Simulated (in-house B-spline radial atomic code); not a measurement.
## Binding energies in Th VIII (Th7+)

NIST's tabulated ground configuration is [Xe] 4f14 5d10 6s2 6p3; each binding energy is the energy of the ion with one electron taken from that subshell, relaxed, less that of the parent. Method: Dirac-Hartree-Fock, average of configuration, Fermi nucleus of rms radius 5.7848 fm. Calculated with a B-spline radial code for spherical atoms. Energies include first-order Breit, QED and recoil terms.

| subshell | X-ray name | binding energy (eV) | -ε (eV) | relaxation (eV) |
| --- | --- | --- | --- | --- |
| 1s | K | 109735 | 110515.1 | 99.1 |
| 2s | L1 | 20569.4 | 20720.4 | 57.9 |
| 3s | M1 | 5282.7 | 5333.5 | 31.1 |
| 3d3/2 | M4 | 3584.3 | 3624.7 | 33.2 |
| 3d5/2 | M5 | 3425.7 | 3462.7 | 32.2 |
| 4s | N1 | 1426.9 | 1444.1 | 12.5 |
| 4d3/2 | N4 | 809.6 | 821.8 | 11.2 |
| 4d5/2 | N5 | 771.9 | 783.1 | 10.7 |
| 4f5/2 | N6 | 435.4 | 446.6 | 11.4 |
| 4f7/2 | N7 | 426.2 | 436.8 | 11.2 |
| 5s | O1 | 387.5 | 391.9 | 3.4 |
| 5d3/2 | O4 | 182.4 | 184.6 | 2.2 |
| 5d5/2 | O5 | 175.4 | 177.4 | 2.0 |
| 6s | P1 | 124.4 | 125.1 | 0.5 |
| 6p | - | 98.41 | 98.83 | 0.32 |

Relaxation = -ε minus the binding energy without Breit, QED and recoil terms.

Emission lines follow as differences of binding energies, with λ = 12398.42 eV·Å / E:

```
 line          holes  energy (eV)  wavelength (Å)
M5-N7  3d5/2 → 4f7/2       2999.5          4.1335
M4-N6  3d3/2 → 4f5/2       3148.9          3.9374
```

Problem. What does it cost to remove both a 4f7/2 and a 6s electron?

Solution. 569.11 eV, which is 18.52 eV more than the two single binding energies together.

Problem. What does it cost to remove both a 4d5/2 and a 4f7/2 electron?

Solution. 1239 eV, which is 41.01 eV more than the two single binding energies together.

Problem. What does it cost to remove both a 3d3/2 and a 4f7/2 electron?

Solution. 4061.9 eV, which is 51.36 eV more than the two single binding energies together.

Time and hardware: 37 timed runs behind this needed 1.4 to 1.9 s of wall time each (median 1.5 s), on one thread (processor not recorded).
